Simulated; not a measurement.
Values are calculated unless marked as measured or tabulated.
The rutherfordium ion Rf11+, 93 electrons, occupied as [Rn] 5f7. Level of theory: Dirac Kohn-Sham, exchange-only PBE, spin-unpolarised, spherical densities, finite nucleus; open shells fill j = l - 1/2 first; Fermi nuclear charge, rms radius 5.95 fm (estimated from 0.836 A^(1/3) + 0.57 fm) (a radial shooting solver on a logarithmic mesh with Libxc functionals).

X-ray form factor f0, the Fourier transform of the density (f0(0) = 93):

sin(theta)/lambda (1/angstrom)  f0 (electrons)
0.05                                    92.475
0.1                                     90.945
0.15                                    88.536
0.2                                     85.433
0.25                                    81.854
0.3                                     78.016
0.4                                     70.284
0.5                                     63.250
0.6                                     57.263
0.8                                     48.022
1                                       41.182
1.25                                    34.668
1.5                                     29.582
2                                       21.894

The calculation behind this needed 0.17 s of wall time on one thread (processor not recorded).
